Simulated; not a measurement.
Born–Oppenheimer molecular dynamics of CH$_{5}$F$_{3}$Si (10 atoms, charge 0, multiplicity 1). It starts at the highest image of a converged band. Of that band: Neighbouring images differ by up to 3.2 eV, so the band resolves the path poorly. A vibrational analysis at the climbing image gives one clearly imaginary mode, 1944i cm⁻¹: a first-order saddle point.

Method: UKS LDA/STO-3G.

```yaml
ensemble: NVE (velocity Verlet)
time_step: 0.5 fs
steps_asked: 200
starting_velocities_drawn_for: 100 K
seed: 11658
```

Frames 1 fs apart, positions in Å, forces in eV/Å.

Velocities at 60.0 fs (Å/ps):

```
Si -4.26 2.37 3.66
C 19.44 -19.24 -31.00
F -3.68 18.51 8.68
F 6.33 -5.87 -6.62
F -13.23 -0.87 15.06
H -21.31 -10.99 -65.83
H 14.50 23.24 74.84
H 21.98 0.34 34.36
H 43.71 -20.85 -54.84
H 27.77 -50.33 -43.75
```

```xyz
10
Properties=species:S:1:pos:R:3:forces:R:3 time_fs=60.0 energy_less_start_eV=-3.180 T=3175
Si -0.855 0.774 1.030 1.98 -0.40 0.33
C 1.486 -1.474 -2.244 -0.46 0.50 1.38
F -1.914 -0.087 1.910 -0.86 0.31 0.18
F -1.431 0.555 -0.519 0.65 -0.08 0.86
F -0.559 2.390 1.035 -0.68 -0.09 0.13
H 1.993 -2.050 -2.988 1.06 -0.76 -0.68
H 0.431 0.298 1.795 -1.07 0.25 -1.51
H 0.564 -1.110 -2.791 0.75 -0.08 1.43
H 1.328 -2.127 -1.334 -0.63 0.52 -1.24
H 2.163 -0.673 -1.851 -0.73 -0.17 -0.88
10
Properties=species:S:1:pos:R:3:forces:R:3 time_fs=61.0 energy_less_start_eV=-3.160 T=3155
Si -0.859 0.776 1.034 2.39 -0.49 0.46
C 1.505 -1.494 -2.275 0.12 -0.14 0.63
F -1.918 -0.069 1.918 -1.01 0.19 0.22
F -1.425 0.549 -0.525 0.70 -0.05 1.05
F -0.572 2.389 1.050 -0.69 0.05 0.06
H 1.977 -2.065 -3.057 0.81 -0.51 -0.43
H 0.440 0.322 1.863 -1.39 0.29 -1.80
H 0.589 -1.109 -2.750 -0.07 0.22 0.84
H 1.368 -2.146 -1.394 -0.73 -0.04 -0.47
H 2.188 -0.723 -1.899 -0.13 0.47 -0.56
10
Properties=species:S:1:pos:R:3:forces:R:3 time_fs=62.0 energy_less_start_eV=-3.105 T=3102
Si -0.862 0.778 1.038 2.56 -0.51 0.47
C 1.524 -1.513 -2.305 0.82 -0.89 -0.69
F -1.922 -0.050 1.927 -1.15 0.08 0.25
F -1.418 0.543 -0.531 0.75 -0.02 1.24
F -0.586 2.388 1.066 -0.69 0.20 -0.01
H 1.968 -2.084 -3.129 0.32 -0.01 0.14
H 0.436 0.349 1.913 -1.47 0.24 -1.96
H 0.613 -1.107 -2.701 -0.95 0.56 0.24
H 1.402 -2.165 -1.458 -0.76 -0.75 0.50
H 2.212 -0.769 -1.951 0.56 1.11 -0.18
10
Properties=species:S:1:pos:R:3:forces:R:3 time_fs=63.0 energy_less_start_eV=-3.058 T=3058
Si -0.864 0.780 1.042 2.52 -0.49 0.37
C 1.544 -1.533 -2.335 1.14 -1.26 -1.90
F -1.927 -0.032 1.936 -1.26 -0.01 0.28
F -1.411 0.537 -0.536 0.80 0.01 1.42
F -0.600 2.387 1.081 -0.70 0.36 -0.08
H 1.962 -2.103 -3.201 -0.15 0.46 0.70
H 0.418 0.379 1.944 -1.36 0.13 -1.99
H 0.628 -1.099 -2.650 -1.36 0.71 -0.15
H 1.429 -2.192 -1.518 -0.66 -1.31 1.26
H 2.241 -0.804 -2.006 1.03 1.40 0.10
10
Properties=species:S:1:pos:R:3:forces:R:3 time_fs=64.0 energy_less_start_eV=-3.111 T=3108
Si -0.865 0.782 1.046 2.27 -0.42 0.15
C 1.565 -1.554 -2.367 0.83 -0.99 -2.26
F -1.933 -0.013 1.945 -1.36 -0.09 0.29
F -1.403 0.531 -0.541 0.85 0.04 1.58
F -0.614 2.387 1.096 -0.70 0.51 -0.15
H 1.955 -2.119 -3.266 -0.47 0.73 0.99
H 0.387 0.409 1.956 -1.05 -0.05 -1.88
H 0.630 -1.085 -2.600 -0.94 0.46 -0.27
H 1.449 -2.231 -1.566 -0.40 -1.32 1.36
H 2.279 -0.827 -2.060 0.98 1.12 0.18
10
Properties=species:S:1:pos:R:3:forces:R:3 time_fs=65.0 energy_less_start_eV=-3.218 T=3209
Si -0.866 0.784 1.050 1.76 -0.30 -0.21
C 1.587 -1.575 -2.401 0.10 -0.31 -1.48
F -1.939 0.006 1.954 -1.43 -0.15 0.28
F -1.395 0.526 -0.545 0.88 0.06 1.72
F -0.629 2.386 1.111 -0.71 0.67 -0.21
H 1.944 -2.127 -3.322 -0.60 0.76 0.93
H 0.346 0.440 1.951 -0.50 -0.30 -1.58
H 0.625 -1.067 -2.553 0.08 -0.10 -0.32
H 1.465 -2.282 -1.601 -0.05 -0.73 0.77
H 2.327 -0.839 -2.112 0.47 0.39 0.11
10
Properties=species:S:1:pos:R:3:forces:R:3 time_fs=66.0 energy_less_start_eV=-3.234 T=3224
Si -0.866 0.785 1.054 0.95 -0.13 -0.77
C 1.608 -1.597 -2.436 -0.65 0.47 0.01
F -1.946 0.025 1.964 -1.47 -0.18 0.27
F -1.386 0.520 -0.547 0.92 0.09 1.84
F -0.644 2.386 1.126 -0.72 0.83 -0.27
H 1.927 -2.128 -3.369 -0.58 0.57 0.54
H 0.300 0.467 1.930 0.32 -0.61 -1.07
H 0.619 -1.049 -2.509 1.11 -0.71 -0.47
H 1.481 -2.339 -1.630 0.31 0.12 -0.07
H 2.379 -0.847 -2.164 -0.20 -0.43 0.00
10
Properties=species:S:1:pos:R:3:forces:R:3 time_fs=67.0 energy_less_start_eV=-3.117 T=3112
Si -0.866 0.787 1.058 -0.12 0.09 -1.48
C 1.629 -1.619 -2.471 -1.18 1.11 1.60
F -1.954 0.043 1.973 -1.46 -0.20 0.23
F -1.377 0.514 -0.549 0.94 0.11 1.93
F -0.660 2.387 1.140 -0.72 0.96 -0.32
H 1.904 -2.124 -3.410 -0.48 0.25 -0.06
H 0.258 0.488 1.900 1.37 -0.97 -0.38
H 0.624 -1.039 -2.470 1.77 -1.14 -0.70
H 1.500 -2.396 -1.659 0.59 0.85 -0.78
H 2.429 -0.859 -2.215 -0.72 -1.06 -0.06
10
Properties=species:S:1:pos:R:3:forces:R:3 time_fs=68.0 energy_less_start_eV=-2.977 T=2980
Si -0.865 0.788 1.062 -1.24 0.30 -2.19
C 1.650 -1.639 -2.505 -1.37 1.46 2.74
F -1.962 0.061 1.983 -1.40 -0.19 0.19
F -1.368 0.508 -0.550 0.95 0.13 2.00
F -0.676 2.388 1.155 -0.72 1.06 -0.34
H 1.877 -2.117 -3.453 -0.38 -0.04 -0.62
H 0.229 0.500 1.865 2.42 -1.31 0.33
H 0.646 -1.039 -2.437 1.96 -1.30 -0.91
H 1.525 -2.445 -1.694 0.76 1.25 -1.15
H 2.472 -0.882 -2.267 -0.97 -1.37 -0.05
10
Properties=species:S:1:pos:R:3:forces:R:3 time_fs=69.0 energy_less_start_eV=-2.982 T=2986
Si -0.865 0.790 1.064 -1.96 0.40 -2.55
C 1.669 -1.659 -2.536 -1.22 1.35 2.98
F -1.972 0.080 1.993 -1.27 -0.15 0.13
F -1.358 0.502 -0.550 0.94 0.15 2.04
F -0.692 2.389 1.169 -0.70 1.10 -0.34
H 1.845 -2.111 -3.501 -0.37 -0.14 -0.81
H 0.222 0.500 1.834 3.00 -1.50 0.71
H 0.686 -1.051 -2.413 1.66 -1.15 -1.01
H 1.557 -2.482 -1.741 0.80 1.27 -1.16
H 2.507 -0.917 -2.319 -0.89 -1.33 0.02
10
Properties=species:S:1:pos:R:3:forces:R:3 time_fs=70.0 energy_less_start_eV=-3.187 T=3182
Si -0.866 0.792 1.066 -1.90 0.29 -2.34
C 1.687 -1.677 -2.565 -0.76 0.76 2.14
F -1.982 0.098 2.003 -1.08 -0.09 0.06
F -1.348 0.497 -0.549 0.90 0.16 2.04
F -0.709 2.391 1.184 -0.66 1.07 -0.31
H 1.811 -2.105 -3.557 -0.40 -0.02 -0.48
H 0.244 0.485 1.809 2.75 -1.44 0.55
H 0.742 -1.074 -2.398 0.87 -0.67 -0.95
H 1.596 -2.507 -1.799 0.75 0.90 -0.83
H 2.533 -0.964 -2.371 -0.48 -0.97 0.12
10
Properties=species:S:1:pos:R:3:forces:R:3 time_fs=71.0 energy_less_start_eV=-3.436 T=3419
Si -0.868 0.794 1.067 -1.12 -0.02 -1.69
C 1.704 -1.695 -2.593 -0.13 -0.11 0.43
F -1.992 0.116 2.012 -0.86 -0.03 -0.02
F -1.337 0.491 -0.547 0.85 0.18 2.00
F -0.726 2.394 1.198 -0.61 0.99 -0.27
H 1.773 -2.100 -3.617 -0.38 0.22 0.22
H 0.292 0.457 1.789 1.75 -1.13 -0.03
H 0.806 -1.104 -2.392 -0.34 0.12 -0.66
H 1.643 -2.524 -1.865 0.62 0.15 -0.21
H 2.554 -1.021 -2.422 0.21 -0.37 0.22
```

Of the whole run (100 fs, mean temperature of the second half 3244 K): The conserved energy stayed within 0.44 meV per atom of its start (net change -0.18 meV per atom), so the integration is sound. The system heated up, since it started high on the potential surface and ran downhill. A run of 0.1 ps of so small a system gives no equilibrium averages. The orbitals stay closed-shell, which can raise the energy where a bond breaks towards radicals; this wasn't checked here. Limits of this set-up: minimal basis.

Time of the run: 2.6 min on 1 CPU thread of a shared host.
